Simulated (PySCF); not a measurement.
Compound: RuCp(CO)2Br, C₇H₅BrO₂Ru (singlet state).
Geometry (PBE0-D3(BJ)/def2-SVP, Å), atoms numbered from 1 in this order:
```
atom  x, y, z in Å
Ru1   -0.1286   -0.0742   -0.7051
C2    -1.0746    0.1061    1.3269
C3    -0.1005    1.1439    1.1336
C4     1.1731    0.5284    0.9707
C5     0.9956   -0.8939    1.0622
C6    -0.3873   -1.1364    1.2782
H7    -2.1422    0.2415    1.4874
H8    -0.2940    2.2155    1.1400
H9     2.1190    1.0493    0.8298
H10    1.7745   -1.6500    0.9859
H11   -0.8553   -2.1187    1.3239
C12    1.1801   -0.0930   -2.0330
O13    2.0109   -0.1025   -2.8185
C14   -1.2058    1.0420   -1.7414
O15   -1.8769    1.7397   -2.3495
Br16  -1.2225   -2.0315   -1.8248
```

Computed, not measured: PBE0-D3(BJ)/def2-SVP geometry optimisation, gas phase, def2 core potentials past Kr (PySCF 2.14.0).

Question: Which atoms are bound to Ru1, and at what distances?

Answer: 8 atoms: C12 1.865 Å, C14 1.866 Å, C3 2.206 Å, C4 2.206 Å, C2 2.249 Å, C5 2.249 Å, C6 2.265 Å, Br16 2.506 Å. The nearest atom not counted as bound is H9, at 2.94 Å (others tie with it).

Question: List the angles at Ru1, the widest 15.

Answer: 
```
      angle  degrees  distance of the outer atoms (Å)
 C5–Ru1–C14    160.6                             4.06
 C2–Ru1–C12    160.0                             4.05
C4–Ru1–Br16    144.1                             4.48
C3–Ru1–Br16    144.0                             4.48
 C6–Ru1–C14    134.5                             3.81
 C6–Ru1–C12    134.4                             3.81
 C4–Ru1–C14    126.8                             3.64
 C3–Ru1–C12    126.2                             3.63
C5–Ru1–Br16    106.5                             3.81
C2–Ru1–Br16    106.4                             3.81
 C2–Ru1–C14    102.2                             3.21
 C5–Ru1–C12    101.8                             3.20
 C3–Ru1–C14     98.1                             3.08
 C4–Ru1–C12     97.4                             3.07
C12–Ru1–C14     90.9                             2.66
```

Question: Describe the arrangement about Ru1 in numbers.

Answer: Angles from 36.7° to 160.6°. Some of the bound atoms are bonded to each other. The Ru–C distances aren't all alike: 1.865 to 2.265 Å.

Question: What are the other bond lengths?

Answer: C2–C3, C4–C5 1.436 Å; C2–C6, C3–C4, C5–C6 1.422 Å; C12–O13, C14–O15 1.143 Å. (A selection.)

Question: Give some angles away from the centre.

Answer: Ru1–C2–C3 69.6°, Ru1–C2–C6 72.3°, C3–C2–C6 107.4°, Ru1–C3–C2 72.8°, C2–C6–C5 109.1°, Ru1–C12–O13 178.0°.

Question: What are the rotational constants (commonest isotopes, rigid rotor)?

Answer: A = 868.6, B = 618.6, C = 562.0 MHz: an asymmetric top.

Point group: Cs (tolerance 0.08 Å). Charge 0, singlet. PBE0-D3(BJ)/def2-SVP frequencies: not computed here.

The PBE0-D3(BJ)/def2-SVP geometry optimisation behind this (16 atoms in its input) took 23 min (wall time) on one thread of AMD EPYC, with a peak memory of 1.2 GiB. The host was shared with other jobs.
